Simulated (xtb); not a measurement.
xtb input (GFN-FF):

```bash
xtb mol.xyz --gfnff --opt tight --chrg 0 --uhf 0
```
mol.xyz:
```
3

Sn     0.00310420    -0.00192177     0.34435198
F      0.69626342     1.27270737    -0.95581460
F     -0.71350896    -1.26203088    -0.95725199
```

Output:

```
-----------------------------------------------------------
     |                   =====================                   |
     |                           x T B                           |
     |                   =====================                   |
     |                         S. Grimme                         |
     |          Mulliken Center for Theoretical Chemistry        |
     |                    University of Bonn                     |
      -----------------------------------------------------------

   xtb is free software: you can redistribute it and/or modify it under
   the terms of the GNU Lesser General Public License as published by
   the Free Software Foundation, either version 3 of the License, or
   (at your option) any later version.

   xtb is distributed in the hope that it will be useful,
   but WITHOUT ANY WARRANTY; without even the implied warranty of
   MERCHANTABILITY or FITNESS FOR A PARTICULAR PURPOSE.  See the
   GNU Lesser General Public License for more details.

   Cite this work as:
   * C. Bannwarth, E. Caldeweyher, S. Ehlert, A. Hansen, P. Pracht,
     J. Seibert, S. Spicher, S. Grimme, WIREs Comput. Mol. Sci., 2020, 11,
     e01493. DOI: 10.1002/wcms.1493

   for GFN2-xTB:
   * C. Bannwarth, S. Ehlert and S. Grimme., J. Chem. Theory Comput., 2019,
     15, 1652-1671. DOI: 10.1021/acs.jctc.8b01176
   for GFN1-xTB:
   * S. Grimme, C. Bannwarth, P. Shushkov, J. Chem. Theory Comput., 2017,
     13, 1989-2009. DOI: 10.1021/acs.jctc.7b00118
   for GFN0-xTB:
   * P. Pracht, E. Caldeweyher, S. Ehlert, S. Grimme, ChemRxiv, 2019, preprint.
     DOI: 10.26434/chemrxiv.8326202.v1
   for GFN-FF:
   * S. Spicher and S. Grimme, Angew. Chem. Int. Ed., 2020, 59, 15665-15673.
     DOI: 10.1002/anie.202004239

   for ALPB and GBSA implicit solvation:
   * S. Ehlert, M. Stahn, S. Spicher, S. Grimme, J. Chem. Theory Comput.,
     2021, 17, 4250-4261. DOI: 10.1021/acs.jctc.1c00471

   for ddCOSMO and CPCM-X implicit solvation:
   * M. Stahn, S. Ehlert, S. Grimme, J. Phys. Chem. A,
     2023, XX, XXXX-XXXX. DOI: 10.1021/acs.jpca.3c04382

   for DFT-D4:
   * E. Caldeweyher, C. Bannwarth and S. Grimme, J. Chem. Phys., 2017,
     147, 034112. DOI: 10.1063/1.4993215
   * E. Caldeweyher, S. Ehlert, A. Hansen, H. Neugebauer, S. Spicher,
     C. Bannwarth and S. Grimme, J. Chem. Phys., 2019, 150, 154122.
     DOI: 10.1063/1.5090222
   * E. Caldeweyher, J.-M. Mewes, S. Ehlert and S. Grimme, Phys. Chem. Chem. Phys.
     2020, 22, 8499-8512. DOI: 10.1039/D0CP00502A

   for sTDA-xTB:
   * S. Grimme and C. Bannwarth, J. Chem. Phys., 2016, 145, 054103.
     DOI: 10.1063/1.4959605

   in the mass-spec context:
   * V. Asgeirsson, C. Bauer and S. Grimme, Chem. Sci., 2017, 8, 4879.
[...]
.............................. CYCLE    6 ..............................
........................................................................
     iter. time                 ...        0 min,  0.000 sec
 * total energy  :    -0.1841927 Eh     change       -0.1686474E-05 Eh
   gradient norm :     0.0001203 Eh/α   predicted    -0.1197414E-05 ( -29.00%)
   displ. norm   :     0.0005089 α      lambda       -0.2758318E-07
   maximum displ.:     0.0003837 α      in ANC's #2, #1, #3, ...

........................................................................
.............................. CYCLE    7 ..............................
........................................................................
     iter. time                 ...        0 min,  0.000 sec
 * total energy  :    -0.1841928 Eh     change       -0.1937947E-07 Eh
   gradient norm :     0.0000131 Eh/α   predicted    -0.1468619E-07 ( -24.22%)
   displ. norm   :     0.0001807 α      lambda       -0.4168858E-08
   maximum displ.:     0.0001746 α      in ANC's #1, #2, #3, ...

   *** GEOMETRY OPTIMIZATION CONVERGED AFTER 7 ITERATIONS ***

------------------------------------------------------------------------
 total energy gain   :        -0.0037435 Eh       -2.3491 kcal/mol
 total RMSD          :         0.1178257 a0        0.0624 Å
 total power (kW/mol):        -1.4040850 (step)-8569.4063 (real)
------------------------------------------------------------------------

 ANCopt (total)                0 d,  0 h,  0 min,  0.001 sec
 optimizer setup                ...        0 min,  0.000 sec (  7.987%)
 model hessian                  ...        0 min,  0.000 sec (  8.321%)
 ANC generation                 ...        0 min,  0.000 sec (  7.687%)
 coordinate transformation      ...        0 min,  0.000 sec (  3.122%)
 single point calculation       ...        0 min,  0.000 sec ( 17.389%)
 optimization log               ...        0 min,  0.000 sec ( 13.812%)
 hessian update                 ...        0 min,  0.000 sec (  2.277%)
 rational function              ...        0 min,  0.000 sec ( 15.873%)

================
 final structure:
================
3
 xtb: 6.7.1 (edcfbbe)
Sn           0.00232452956806       -0.00143908626331        0.25786231360170
F            0.70386975553264        1.28544112939242       -0.91256240897154
F           -0.72033562510070       -1.27524732312911       -0.91401451463015
Note: The following floating-point exceptions are signalling: IEEE_UNDERFLOW_FLAG IEEE_DENORMAL
normal termination of xtb

 Bond Distances (Angstroems)
 ---------------------------
Sn1-F2=1.8757        Sn1-F3=1.8757        F2-Sn1=1.8757        F3-Sn1=1.8757
 Sn F  Rav=1.8757 sigma=0.0000  Rmin=1.8757  Rmax=1.8757     2

 selected bond angles (degree)
 --------------------
F3-Sn1-F2=102.72

 selected dihedral angles (degree)
 ---------------------------------

           -------------------------------------------------
          |                Final Singlepoint                |
           -------------------------------------------------
         :::::::::::::::::::::::::::::::::::::::::::::::::::::
         ::                     SUMMARY                     ::
         :::::::::::::::::::::::::::::::::::::::::::::::::::::
         :: total energy              -0.184192758344 Eh    ::
         :: gradient norm              0.000013050747 Eh/a0 ::
         ::.................................................::
         :: bond energy               -0.125900320300 Eh    ::
         :: angle energy               0.000739191016 Eh    ::
         :: torsion energy             0.000000000000 Eh    ::
         :: repulsion energy           0.018372152083 Eh    ::
         :: electrostat energy        -0.076806098909 Eh    ::
         :: dispersion energy         -0.000597682235 Eh    ::
         :: HB energy                  0.000000000000 Eh    ::
         :: XB energy                  0.000000000000 Eh    ::
         :: bonded atm energy          0.000000000000 Eh    ::
         :: external energy            0.000000000000 Eh    ::
         :: add. restraining           0.000000000000 Eh    ::
         :: total charge               0.000000000000 e     ::
         :::::::::::::::::::::::::::::::::::::::::::::::::::::

           -------------------------------------------------
          |                Property Printout                |
           -------------------------------------------------

molecular dipole:
                 x           y           z       tot (Debye)
 q only:        0.012      -0.007       1.294       3.289
           -------------------------------------------------
          |                Geometry Summary                 |
           -------------------------------------------------

      molecular mass/u    :      156.7069189
   center of mass at/Å    :       -0.0002353       0.0001457      -0.0261072
  moments of inertia/u·Å² :        0.3948400E+02   0.8155530E+02   0.1210393E+03
rotational constants/cm⁻¹ :        0.4269484E+00   0.2067019E+00   0.1392740E+00

optimized geometry written to: xtbopt.xyz

           -------------------------------------------------
          | TOTAL ENERGY               -0.184192758344 Eh   |
          | GRADIENT NORM               0.000013050747 Eh/α |
           -------------------------------------------------
########################################################################
[WARNING] Runtime exception occurred
-1- gfnff_setup: Could not read topology file.
########################################################################

------------------------------------------------------------------------
------------------------------------------------------------------------
 total:
 SCF:
 ANC optimizer:
```
